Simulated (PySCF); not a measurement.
These compounds are isomers of formula C₇H₁₀.

A. SMILES C1C(C(=C=C)C)C1
B. `C=CC(=C)/C=C\C`
C. `C=CC(C=C)=CC`
D. SMILES C=C/C=C\CC=C

Spectrum 1. 1H NMR (500 MHz, computed): δ 6.83 (m, 1H), 6.59 (dd, J = 18.2, 12.1 Hz, 1H), 5.87 (dd, J = 13.1, 1.2 Hz, 1H), 5.80 (dq, J = 18.2, 1.2 Hz, 1H), 5.76 (d, J = 19.2 Hz, 1H), 5.68 (qdt, J = 8.3, 2.2, 1.1 Hz, 1H), 5.39 (d of quint, J = 12.1, 1.2 Hz, 1H), 1.94 (dq, J = 8.3, 1.3 Hz, 3H). 13C{1H} NMR (computed): δ 147.1 (CH), 145.4 (C), 140.7 (CH), 135.6 (CH), 129.6 (CH2), 121.9 (CH2), 18.3 (CH3).

Spectrum 2. 1H NMR (500 MHz, computed): δ 4.97 (s, 2H), 2.02 (s, 3H), 0.83 (m, 2H), 0.55 (m, 1H), 0.40 (m, 2H). 13C{1H} NMR (computed): δ 215.7 (C), 111.5 (C), 82.1 (CH2), 23.8 (CH3), 13.4 (CH2), 12.2 (CH).

Spectrum 3. 1H NMR (500 MHz, computed): δ 7.03 (m, 1H), 6.26 (m, 1H), 5.91 (m, 1H), 5.59 (m, 1H), 5.54 (m, 1H), 5.48 (m, 1H), 5.42 (m, 1H), 5.29 (m, 1H), 3.09 (m, 2H). 13C{1H} NMR (computed): δ 145.7 (CH), 139.3 (CH), 139.3 (CH), 137.3 (CH), 125.1 (CH2), 122.1 (CH2), 39.5 (CH2).

Spectrum 4. 1H NMR (500 MHz, computed): δ 6.69 (dd, J = 18.2, 11.9 Hz, 1H), 6.45 (d of sext, J = 12.9, 2.3 Hz, 1H), 6.07 (dq, J = 12.9, 7.7 Hz, 1H), 5.62 (d, J = 18.2 Hz, 1H), 5.55 (dd, J = 2.4, 1.1 Hz, 1H), 5.50 (dt, J = 11.9, 1.3 Hz, 1H), 5.32 (t, J = 1.9 Hz, 1H), 1.69 (dd, J = 7.7, 2.3 Hz, 3H). 13C{1H} NMR (computed): δ 153.0 (C), 145.3 (CH), 139.5 (CH), 134.0 (CH), 124.9 (CH2), 124.4 (CH2), 20.1 (CH3).

- GIAO PBE0/pcSseg-1 shieldings
- structure optimised with GFN2-xTB
- J: B3LYP/pcJ-1 (spin–dipole term left out of most H,H and C,H couplings)
- run in PySCF
- no relativistic terms, no solvent, rapidly exchanging positions averaged, one conformer

Chemical shifts δ = σref − σ; 1H (σ = 31.72 ppm) and 13C (σ = 186.93 ppm) vs TMS, all at this level. Multiplet labels drop J under 1 Hz and among equivalent protons, and merge close values. Unscaled 3J(H,H) run several per cent high. Where no couplings were computed, multiplicities follow the n + 1 count of equivalent neighbours, and m marks all less simple cases (inequivalent or close neighbours, rings, F or P nearby). Shifts are as computed. Against solution values, carbons near 30 ppm lie about +3 ppm off and those near 130 ppm about +5 ppm. Of 1211 compounds with measured shifts, 218 miss one by over three times the rms of a fit or turn the order of signals round; such compounds aren't used in these exercises.

Problem. Which spectrum belongs to which compound?

Solution. 1–C, 2–A, 3–D, 4–B.

- Spectrum 1 (C): 7 13C signals; δC 147.1 is an alkene CH; δC 145.4 is a fully substituted alkene carbon.
- Spectrum 2 (A): 6 13C signals; δC 215.7 is a central carbon of an allene; δC 23.8 is an allylic methyl carbon.
- Spectrum 3 (D): 7 13C signals; δC 145.7 is an alkene CH; δC 139.3 is an alkene CH.
- Spectrum 4 (B): 7 13C signals; δC 153.0 is a fully substituted alkene carbon; δC 145.3 is an alkene CH.

Wall times with 17 atoms in the input: PBE0/pcSseg-1 NMR shielding (4 runs), 18 to 22 s each; B3LYP/pcJ-1 indirect spin-spin coupling (2 runs), 2.1 to 2.3 min each. They ran on one thread of Arm Neoverse V1 (where recorded). Each time covers all that its run computed. Some hosts were shared with other jobs, which can slow a run.
